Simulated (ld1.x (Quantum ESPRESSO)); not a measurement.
**What one change does to a pseudopotential (Pu (Z = 94), ultrasoft)**

```json
{
  "Element": "plutonium (Pu)",
  "Generator": "ld1.x (Quantum ESPRESSO) 7.5",
  "Type": "ultrasoft",
  "Functional": "revPBE",
  "Relativity": "scalar-relativistic",
  "Frozen core": "[Xe] 4f14 5d10",
  "Valence charge": "16",
  "Reference configuration": "5f6 6s2 6p6 6d0 7s2 7p0",
  "Partial waves": "6s (bound): rcut 2.05, rcutus 2.30 bohr; 7s (bound): rcut 2.05, rcutus 2.30 bohr; 6p (bound): rcut 2.30, rcutus 2.55 bohr; 7p (bound, empty): rcut 2.30, rcutus 2.55 bohr; 6d (bound, empty): rcut 3.20, rcutus 3.50 bohr; 6d channel at 0.55 Ry: rcut 3.20, rcutus 3.50 bohr; 5f (bound): rcut 1.70, rcutus 2.05 bohr; 5f channel at 4.3 Ry: rcut 1.70, rcutus 2.05 bohr",
  "Local potential": "all-electron potential smoothed inside 2.60 bohr (lloc = -2)",
  "Core correction": "Bessel-smoothed model core inside 1.55 bohr",
  "Augmentation charge": "PSQ, inside the norm-conserving radii"
}
```

All-electron outer shells of the reference configuration (revPBE, scalar-relativistic, ld1.x):

```csv
shell,level (eV),outermost node (bohr),outermost maximum (bohr)
5p,-222.96,0.39,0.67
5d,-105.95,0.41,0.76
6s,-48.98,0.75,1.29
6p,-22.36,0.85,1.56
7s,-3.79,1.69,3.51
5f,-1.94,0.42,0.99
6d,-1.26,1.03,2.48
7p,-0.95,2.19,5.18
```

Change: waves 6s (bound): rcut 2.05, rcutus 2.76 bohr; 7s (bound): rcut 2.05, rcutus 2.76 bohr.

Cutoffs: the cutoffs (Ry, on a coarse ladder) from which the occupation-weighted sum of valence levels, in a spherical-Bessel basis at the reference potential, stays within 10 and 1 mRy of its value at 400 Ry; they do not see the model core or the augmentation charge, which bear on the density cutoff. Errors are all-electron minus pseudo energies relative to the spin-unpolarised reference configuration.

How do hardness, ghosts and transferability respond?

The potential gets neither clearly harder nor softer (35 Ry and 55 Ry → 35 Ry and 55 Ry); of the 7 tests that both files solve, the error grows in 0 and shrinks in 3 by more than 15 % and 0.3 meV (median size 18.4 → 13.8 meV); the range in which the s phases agree narrows (upper end at the end of the scan → 2.5); neither file shows a bound ghost. That the errors move this way runs against the usual rule that smaller radii transfer better.

```csv
quantity,base,changed
"cutoff, loose",35 Ry,35 Ry
"cutoff, tight",55 Ry,55 Ry
bound ghosts,none,none
"error for 5f6 6s2 6p6 6d0 7s1 7p0, meV [ΔE 6.23 eV]",-5.7,-5.6
"error for 5f6 6s2 6p6 6d0 7s0 7p0, meV [ΔE 17.82 eV]",-18,-14
"error for 5f5 6s2 6p6 6d0 7s0 7p0, meV [ΔE 39.42 eV]",-187,-145
"error for 5f6 6s2 6p6 6d1 7s1 7p0, meV [ΔE 2.54 eV]",-7.4,-6.2
"error for 5f5 6s2 6p6 6d1 7s1 7p0, meV [ΔE 8.70 eV]",+99,+105
"error for 5f6 6s1 6p6 6d0 7s2 7p0, meV [ΔE 54.04 eV]",-191,-191
"error for 5f6 6s2 6p6 6d0 7s1.5 7p0, meV [ΔE 2.49 eV]",-2.5,-2.5
s: phases at 3.81 bohr within 0.05 rad from the reference energy up to (Ry; the scan ends near 5),to the end of the scan,2.5
p: phases at 3.81 bohr within 0.05 rad from the reference energy up to (Ry; the scan ends near 5),3.2,3.2
d: phases at 3.81 bohr within 0.05 rad from the reference energy up to (Ry; the scan ends near 5),1.6,1.6
f: phases at 3.81 bohr within 0.05 rad from the reference energy up to (Ry; the scan ends near 5),0.7,0.7
lowest overlap eigenvalue by channel,"s 0.07, p 0.13, d 0.73, f 0.74","s 0.06, p 0.13, d 0.73, f 0.74"
```

Timing: of two timed runs behind this, the shorter took 3.6 s of wall time and the longer 5.2 s, on one thread (processor not recorded).
